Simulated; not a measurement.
Results of a calculation; reference values are marked as such.
All-electron atom: Co4+ in [Ar] 3d5 (the NIST ground configuration). Code: a radial shooting solver on a logarithmic mesh with Libxc functionals. Model: scalar-relativistic Kohn-Sham, revPBE, spin-polarised, spherical densities, finite nucleus; open shells are filled with parallel spins first; Fermi nuclear charge, rms radius 3.7875 fm.

Local quantities along the radius. ELF = 1/(1 + alpha^2) is the electron localisation function; alpha = (tau - tau_W)/tau_unif compares the Pauli kinetic energy density with that of the uniform gas (summed over spins); s = |grad rho|/(2 (3 pi^2)^(1/3) rho^(4/3)) is the reduced gradient; -r V(r) is the screened charge that the Kohn-Sham potential of spin up presents (atomic units). tau is taken from the large components.

r (bohr),ELF,alpha,s,-r V(r)
0.002666,1.000,0.01682,0.4733,26.78
0.003362,1.000,0.01735,0.4593,26.71
0.004274,1.000,0.01827,0.4505,26.62
0.005434,1.000,0.01967,0.4470,26.50
0.006853,1.000,0.02168,0.4484,26.36
0.008711,0.999,0.02476,0.4551,26.18
0.01107,0.999,0.02944,0.4678,25.94
0.01397,0.999,0.03649,0.4866,25.66
0.01775,0.998,0.04843,0.5146,25.30
0.02257,0.995,0.06941,0.5534,24.85
0.02846,0.989,0.1074,0.6034,24.33
0.03618,0.966,0.1876,0.6689,23.68
0.046,0.883,0.3646,0.7403,22.90
0.05801,0.652,0.7307,0.7802,22.01
0.07375,0.360,1.332,0.7049,20.95
0.09375,0.286,1.580,0.4777,19.75
0.1182,0.445,1.117,0.3090,18.50
0.1503,0.702,0.6511,0.3192,17.09
0.1911,0.818,0.4719,0.4455,15.56
0.241,0.777,0.5354,0.6270,14.01
0.3063,0.450,1.105,0.7893,12.37
0.3894,0.187,2.085,0.5577,10.72
0.495,0.404,1.214,0.2209,9.276
0.6243,0.737,0.5966,0.3009,7.901
0.7936,0.807,0.4896,0.5151,6.657
1.009,0.729,0.6098,0.8147,5.729
1.272,0.499,1.001,1.280,5.120
1.617,0.186,2.089,2.157,4.690
2.056,0.036,5.163,3.962,4.501
2.593,0.004,14.97,8.206,4.452
3.297,0.000,64.34,21.78,4.272

On this mesh the ELF has minima near r = 0.094, 0.39 bohr, which separate the shells, and maxima near 0.22 (0.82), 0.79 (0.81).

Timing: the calculation behind this needed 0.13 s on one thread of Arm Neoverse V2. The host was shared, so the time is rough.
